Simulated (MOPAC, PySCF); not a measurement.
C2H8BN, SMILES `BN(C)C`, neutral singlet in the gas phase. 

Cartesian coordinates (Å):
SMILES: BN(C)C
```xyz
12

B     -0.3834     1.5195     0.2382
N     -0.0494     0.1904     0.0298
C     -0.9868    -0.9067     0.1810
C      1.2756    -0.2527    -0.3613
H     -1.4992     1.7893     0.5588
H      0.4541     2.3546     0.0909
H     -1.0885    -1.4584    -0.7582
H     -0.6383    -1.6087     0.9444
H     -1.9605    -0.5220     0.4725
H      1.9359     0.6045    -0.4630
H      1.2369    -0.7874    -1.3150
H      1.6904    -0.9346     0.3870
```
Charge 0, multiplicity 1.

All levels are single points at this geometry (M06-2X/def2-TZVP); Pople sets use spherical d functions. Orbital energies aren't observables, and empty levels follow the basis.

HF/3-21G in PySCF gives dipole (D) = 2.00.

Question: Estimate the dipole (D) from each of these levels: B3LYP-D3(BJ)/def2-TZVP in PySCF; M06-2X/def2-TZVP in PySCF; PBE-D3(BJ)/def2-TZVP in PySCF; B3LYP/3-21G in PySCF; B3LYP/6-31G* in PySCF; PBE/6-31G* in PySCF; HF/STO-3G in PySCF; AM1 in MOPAC.

Answer: 
```
level                            dipole (D)
-------------------------------  ----------
B3LYP-D3(BJ)/def2-TZVP in PySCF        2.01
M06-2X/def2-TZVP in PySCF              1.89
PBE-D3(BJ)/def2-TZVP in PySCF          2.13
B3LYP/3-21G in PySCF                   2.35
B3LYP/6-31G* in PySCF                  2.06
PBE/6-31G* in PySCF                    2.20
HF/STO-3G in PySCF                     1.70
AM1 in MOPAC                           1.54
```
